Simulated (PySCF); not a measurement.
## Simulated characterisation data

Computed data (PySCF 2.14.0 with density-fitted response routines): σ from GIAO-PBE0/pcSseg-1, geometry: GFN2-xTB. In vacuum, relativity neglected, one averaged value for each set of equivalent atoms, one computed conformer.

References, each an isolated molecule treated in the same way: 1H (σref 31.72) and 13C (σref 186.93) against TMS. Splittings of carbon signals by F and P are missing where no couplings were computed. Where no couplings were computed, multiplicities follow the n + 1 count of equivalent neighbours, and m marks all less simple cases (inequivalent or close neighbours, rings, F or P nearby). Shifts are as computed. Against solution values, carbons near 30 ppm lie about +3 ppm off and those near 130 ppm about +5 ppm; carbons on Cl a further +6 ppm. Of 1211 compounds with measured shifts, 218 miss one by over three times the rms of a fit or turn the order of signals round; such compounds aren't used in these exercises. Carbons bonded to Cl come out too deshielded.

**1.** `C=C/C(=C/C)C(Cl)Cl`, C6H8Cl2. 1H NMR (400 MHz, computed): δ 6.64 (s, 1H), 6.36 (m, 1H), 6.22 (q, 1H), 5.36 (m, 1H), 5.27 (m, 1H), 2.45 (d, 3H). 13C{1H} NMR (computed): δ 151.9, 146.6, 144.2, 114.6, 78.4, 20.7.

**2.** `Fc1cccc2c(Cl)nnn12`, C6H3ClFN3. 1H NMR (400 MHz, computed): δ 7.83 (d, 1H), 7.48 (m, 1H), 6.89 (m, 1H). 13C{1H} NMR (computed): δ 158.7 (C), 140.9 (C), 137.4 (C), 130.8 (CH), 118.9 (CH), 102.1 (CH).

Time and hardware: of two timed runs behind this (PBE0/pcSseg-1 NMR shielding; inputs of 14 to 16 atoms), the shorter took 29 s of wall time and the longer 31 s, on one thread of AMD EPYC 9R14 or Arm Neoverse V2. The hosts were shared with other jobs.
